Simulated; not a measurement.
Reaction (substitution at a C–Ga bond): `O[CH2][GaH][Br]` + `[NH2][GeH3]` → `OC[NH][GeH3]` + `[GaH2][Br]`

Program: an electronic-structure code. Geometries: PBE0-D4/def2-TZVP. ΔE: electronic, gas phase. CCSD(T)/CBS is the MP2 limit (def2-TZVPP, def2-QZVPP) plus CCSD(T) − MP2 in def2-TZVPP, frozen cores. DFT in def2-TZVPP. B3LYP here is the variant with VWN-RPA as its local correlation; programs differ in this. For Br, Ga, Ge outer-core shells are correlated without core-valence functions, which leaves a few kJ/mol of doubt a bond. Scalar relativity is left out up to krypton. One conformer a species, not always the lowest.

```tsv
level	ΔE (kcal/mol)
PBE-D4	5.0
PBE0-D4	4.7
B3LYP-D4	4.8
HF/CBS(def2)	3.0
```

(1) What does CCSD(T)/CBS give? (Estimate.)

Largest T1 diagnostic among the species: 0.011.

Results:

(1) The calculation gave: +6.0 kcal/mol. The listed levels differ from it by -1.0, -1.3, -1.2, -3.0 kcal/mol.

In def2-TZVPP, CCSD(T) changes the Hartree–Fock value by +1.8 kcal/mol (the triples alone add −0.0 kcal/mol) and MP2 changes it by +2.5 kcal/mol.

CCSD(T)/CBS has its own doubt, a few kJ/mol and more with outer-core shells, so smaller differences from it don't rank the levels.

Wall times of runs on species here (4 to 11 atoms): PBE-D4/def2-TZVPP single point (4 runs), 1.1 to 2.5 s each; CCSD(T)/def2-TZVPP single point (4 runs), 9.5 s to 3.1 min each. They ran on 2 to 4 threads of Arm Neoverse V1 (where recorded). Some hosts were shared with other jobs. The program was a development build.
